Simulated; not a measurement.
Computed with an electronic-structure code on PBE0-D4/def2-TZVP structures; ΔE is electronic, products minus reactants. CCSD(T)/CBS is the MP2 limit (def2-TZVPP, def2-QZVPP) plus CCSD(T) − MP2 in def2-TZVPP, frozen cores. Functionals use def2-TZVPP. B3LYP here is the variant with VWN-RPA as its local correlation; programs differ in this. For Ga outer-core shells are correlated without core-valence functions, which leaves a few kJ/mol of doubt a bond. Scalar relativity is left out up to krypton. One conformer a species, not always the lowest.

Consider the redistribution: `[NH2][Ga]([OH])[OH]` + `FC[SiH](S)Cl` → `[OH][Ga]([OH])[CH2]F` + `N[SiH](S)Cl`.

| level | ΔE (kcal/mol) | difference from CCSD(T)/CBS |
| --- | --- | --- |
| PBE-D4 | -7.8 | -1.1 |
| r2SCAN-D4 | -7.7 | -1.0 |
| PBE0-D4 | -7.4 | -0.7 |
| B3LYP-D4 | -8.0 | -1.3 |
| ωB97X-V | -7.1 | -0.4 |
| ωB97M-V | -7.8 | -1.1 |
| B2PLYP | -7.4 | -0.7 |
| PBE | -7.9 | -1.2 |
| r2SCAN | -7.7 | -1.0 |
| PBE0 | -7.4 | -0.7 |
| B3LYP | -8.1 | -1.4 |
| HF/def2-TZVPP | -6.5 | 0.2 |
| MP2/def2-TZVPP | -6.6 | 0.1 |
| SCS-MP2/def2-TZVPP | -6.4 | 0.3 |
| CCSD/def2-TZVPP | -6.5 | 0.2 |
| CCSD(T)/def2-TZVPP | -6.5 | 0.2 |
| HF/def2-QZVPP | -6.4 | 0.3 |
| MP2/def2-QZVPP | -6.7 | 0.0 |
| SCS-MP2/def2-QZVPP | -6.5 | 0.2 |
| HF/CBS(def2) | -6.4 | 0.3 |
| MP2/CBS(def2) | -6.9 | -0.2 |
| CCSD/CBS(def2) | -6.7 | 0.0 |
| CCSD(T)/CBS | -6.7 | 0 |

Largest T1 diagnostic among the species: 0.014.

CCSD(T)/CBS has its own doubt, a few kJ/mol and more with outer-core shells, so smaller differences from it don't rank the levels.

Wall times of runs on species here (8 to 9 atoms): PBE-D4/def2-TZVPP single point (4 runs), 1.5 to 3.1 s each; r2SCAN-D4/def2-TZVPP single point (4 runs), 2.3 to 6.5 s each; MP2/def2-QZVPP single point (4 runs), 11 to 20 s each; CCSD(T)/def2-TZVPP single point (4 runs), 43 s to 2.6 min each. They ran on 2 to 4 threads of Arm Neoverse V1 or Arm Neoverse V2 (where recorded). Some hosts were shared, and the program was a development build.
